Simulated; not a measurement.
Ideal-gas functions of `[BH2][Ge]([F])([F])[AlH2]` at 600 K and 1 bar, from a frequency run at PBE0-D4/def2-TZVP.

Molar mass 152.43 g/mol, point group Cs (symmetry number 1), electronic degeneracy 1, moments of inertia 152.372, 285.189, 291.423 u Å². Harmonic wavenumbers (cm⁻¹, unscaled): 21, 87, 98, 113, 173, 175, 230, 311, 410, 542, 546, 628, 670, 672, 760, 887, 1150, 1924, 1952, 2604, 2707.

Use S(trans) = R[1.5 ln M + 2.5 ln T − 1.1517]; rotational temperatures θ = 24.2544 K / I; S(rot) = R[ln(√π/σ · √(T³/θAθBθC)) + 1.5]; for each mode x = 1.438777 ν̃/T, S = R[x/(eˣ − 1) − ln(1 − e⁻ˣ)] and H = RT x/(eˣ − 1); 1 cm⁻¹ = 0.0119627 kJ/mol; R = 8.31446 J/(mol·K).

Task: By hand: the entropy, in J/(mol·K).

Result: Translation 186.1. Rotation: θ = 0.1592, 0.085, 0.0832 K, giving 125.2. Vibration, mode by mode: 33.16, 21.36, 20.37, 19.20, 15.69, 15.60, 13.37, 10.94, 8.78, 6.70, 6.64, 5.65, 5.21, 5.19, 4.39, 3.45, 2.10, 0.47, 0.44, 0.12, 0.09, in all 198.9. Electronic 0.0. Sum 510.2 J/(mol·K).

Task: By hand: H − E and G − E in kJ/mol, counted from the electronic energy.

Result: Zero-point energy ½ × 16660 × 0.0119627 = 99.6; thermal vibration 51.9; translation, rotation and pV give 4 RT = 20.0. H − E = 171.5 kJ/mol, and G − E = 171.5 − 600 × 510.2/1000 = -134.6 kJ/mol.

Vibration gives 39 % of the entropy, 94.1 J/(mol·K) of it from the modes under 150 cm⁻¹: soft modes count most, and the harmonic formula is weakest for them.

Wall times of runs on this molecule (9 atoms): PBE0-D4/def2-TZVP vibrational analysis, 2.3 min; PBE0-D4/def2-TZVP relaxation, 3.8 min. They ran on 4 threads of Arm Neoverse V1. The hosts were shared, so the times are rough. The program was a development build.
